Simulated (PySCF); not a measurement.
Cards and structures have been mixed up. Pair them.

Structures:
1. `COS(=O)(=O)CCF`
2. `CCC=C(C)C`
3. `FC[C@@H]1C[C@H](F)CN1`

Card P (geometry GFN2-xTB):
- Rotational constants A, B, C: 3.308, 1.162, 1.127 GHz
- Static isotropic polarisability (B3LYP/def2-SVPD): 68.5 au
- Point group: C1
- Strongest line among the 8 lowest singlet transitions (TDDFT B3LYP/def2-SVPD): S5 at 8.45 eV (147 nm, f = 0.056)
- Lowest triplet excitation (Tamm–Dancoff) (TDA B3LYP/def2-SVPD): 7.78 eV
- Lowest singlet excitation (TDDFT B3LYP/def2-SVPD): 7.96 eV (156 nm, f = 0.002)
- Dipole moment (B3LYP/def2-SVPD): 5.07 D

Card Q (geometry GFN2-xTB):
- Rotational constants A, B, C: 3.261, 1.482, 1.349 GHz
- Static isotropic polarisability (PBE0/def2-SVPD): 66.3 au
- 13C chemical shifts (computed TMS as zero) by class (GIAO PBE0/pcSseg-1): 97.5 (1 C), 86.9 (1 C), 62.4 (1 C), 55.7 (1 C), 38.3 (1 C) ppm
- Lowest triplet excitation (Tamm–Dancoff) (TDA PBE0/def2-SVPD): 5.99 eV
- Point group: C1
- Lowest singlet excitation (TDDFT PBE0/def2-SVPD): 6.15 eV (202 nm, f = 0.005)

Card R (geometry GFN2-xTB):
- Rotational constants A, B, C: 6.418, 1.938, 1.685 GHz
- Static isotropic polarisability (CAM-B3LYP/def2-SVPD): 75.4 au
- Dipole moment (CAM-B3LYP/def2-SVPD): 0.25 D
- 13C chemical shifts (computed TMS as zero) by class (GIAO PBE0/pcSseg-1): 138.1 (1 C), 134.2 (1 C), 29.1 (1 C), 26.4 (1 C), 19.0 (1 C), 17.4 (1 C) ppm
- Lowest singlet excitation (TDDFT CAM-B3LYP/def2-SVPD): 6.49 eV (191 nm, f = 0.011)
- Lowest triplet excitation (Tamm–Dancoff) (TDA CAM-B3LYP/def2-SVPD): 4.40 eV
- Point group: C1

Each SMILES stands for a single optimised conformer of the isolated species, non-relativistic unless stated. Electronic properties by PySCF. NMR classes are plain means over equivalent atoms (diastereotopic ones count apart unless rotation or inversion swaps them), as if these changed places fast.

Problem. Which card belongs to which structure?

Solution. P = 1, Q = 3, R = 2. What ties each card to its structure:
- 1 (card P), C3H7FO3S, monoisotopic mass 142.0 u, 8 heavy atoms: an asymmetric top with C = 1.127 GHz, the lowest such constant on the cards; polarisability 68.5 au for 74 electrons; dipole 5.07 D.
- 2 (card R), C6H12, monoisotopic mass 84.1 u, 6 heavy atoms: 6 C in 6 classes; the least shielded carbon (138.1 ppm) is a fully substituted alkene carbon; an asymmetric top with C = 1.685 GHz, the highest such constant on the cards; polarisability 75.4 au for 48 electrons; dipole 0.25 D.
- 3 (card Q), C5H9F2N, monoisotopic mass 121.1 u, 8 heavy atoms: 5 C in 5 classes; the least shielded carbon (97.5 ppm) is an sp3 C–F carbon; an asymmetric top with C = 1.349 GHz; polarisability 66.3 au for 64 electrons.

Wall-clock times: PBE0/pcSseg-1 NMR shielding (2 runs, 17 to 18 atoms), 23 to 31 s each; TDDFT CAM-B3LYP/def2-SVPD (18 atoms), 35 s; TDDFT PBE0/def2-SVPD (17 atoms), 51 s; TDDFT B3LYP/def2-SVPD (15 atoms), 59 s. They ran on one thread of Arm Neoverse V1 (where recorded). This isn't a like-for-like benchmark. Some hosts were shared, so the times are rough.
